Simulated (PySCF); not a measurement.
Isomers of C6H13NSi, mass 127.082 u with the commonest isotopes. Computed with PBE0/pcSseg-1 in PySCF (dipole) on a GFN2-xTB geometry, gas phase. One conformer each, none proved a minimum here; rigid rotors.

Problem. Order these by dipole moment, largest first.
A. `[CH2:1]=[CH:2][C@H:3]([CH3:4])[N:5]([SiH3:6])[CH:7]=[CH2:8]` with C1–C2–C3–C4 -8°, C2–C3–N5–Si6 -127°, C3–N5–C7–C8 169°
B. `[CH3:1]/[CH:2]=[CH:3]/[C@H:4]1[CH2:5][CH2:6][SiH2:7][NH:8]1` with C2–C3–C4–C5 122°, C3–C4–C5–C6 80°, C4–C5–C6–Si7 33°, C5–C6–Si7–N8 -13°, C6–Si7–N8–C4 -11°
C. `[CH3:1][SiH2:2][CH2:3][CH2:4][CH2:5][CH2:6][C:7]#[N:8]` with C1–Si2–C3–C4 180°, Si2–C3–C4–C5 -179°, C3–C4–C5–C6 -179°, C4–C5–C6–C7 -64°

Solution. C (4.28 D), A (1.37 D), B (0.99 D).

Problem. Order these by rotational constant C, smallest first.
A. `[CH3:1]/[CH:2]=[CH:3]/[C@H:4]1[CH2:5][CH2:6][SiH2:7][NH:8]1` with C2–C3–C4–C5 122°, C3–C4–C5–C6 80°, C4–C5–C6–Si7 33°, C5–C6–Si7–N8 -13°, C6–Si7–N8–C4 -11°
B. `[CH3:1][SiH2:2][CH2:3][CH2:4][CH2:5][CH2:6][C:7]#[N:8]` with C1–Si2–C3–C4 180°, Si2–C3–C4–C5 -179°, C3–C4–C5–C6 -179°, C4–C5–C6–C7 -64°
C. `[CH2:1]=[CH:2][C@H:3]([CH3:4])[N:5]([SiH3:6])[CH:7]=[CH2:8]` with C1–C2–C3–C4 -8°, C2–C3–N5–Si6 -127°, C3–N5–C7–C8 169°

Solution. B (512.5 MHz), A (842.7 MHz), C (974.9 MHz).

Problem. Order these by radius of gyration √(Σ m r²/M), smallest first.
A. `[CH2:1]=[CH:2][C@H:3]([CH3:4])[N:5]([SiH3:6])[CH:7]=[CH2:8]` with C1–C2–C3–C4 -8°, C2–C3–N5–Si6 -127°, C3–N5–C7–C8 169°
B. `[CH3:1][SiH2:2][CH2:3][CH2:4][CH2:5][CH2:6][C:7]#[N:8]` with C1–Si2–C3–C4 180°, Si2–C3–C4–C5 -179°, C3–C4–C5–C6 -179°, C4–C5–C6–C7 -64°
C. `[CH3:1]/[CH:2]=[CH:3]/[C@H:4]1[CH2:5][CH2:6][SiH2:7][NH:8]1` with C2–C3–C4–C5 122°, C3–C4–C5–C6 80°, C4–C5–C6–Si7 33°, C5–C6–Si7–N8 -13°, C6–Si7–N8–C4 -11°

Solution. A (2.146 Å), C (2.268 Å), B (2.821 Å).

| SMILES | point group | Ia (u·Å²) | Ib (u·Å²) | Ic (u·Å²) | κ | μa (D) | μb (D) | μc (D) |
| --- | --- | --- | --- | --- | --- | --- | --- | --- |
| C/C=C/[C@H]1CC[SiH2]N1 | C1 | 142.88 | 565.07 | 599.72 | -0.96 | 0.98 | 0.07 | 0.02 |
| C[SiH2]CCCCC#N | C1 | 117.52 | 918.82 | 986.17 | -0.98 | 1.76 | 3.86 | 0.56 |
| C=C[C@H](C)N([SiH3])C=C | C1 | 206.94 | 444.94 | 518.38 | -0.78 | 1.06 | 0.85 | 0.14 |

Cost: 3 timed runs behind this (PBE0/pcSseg-1 NMR shielding; inputs of 21 atoms) needed 40 to 83 s of wall time each, on one thread of various Arm Neoverse and Intel Xeon processors. The hosts were shared with other jobs, which can slow a run.
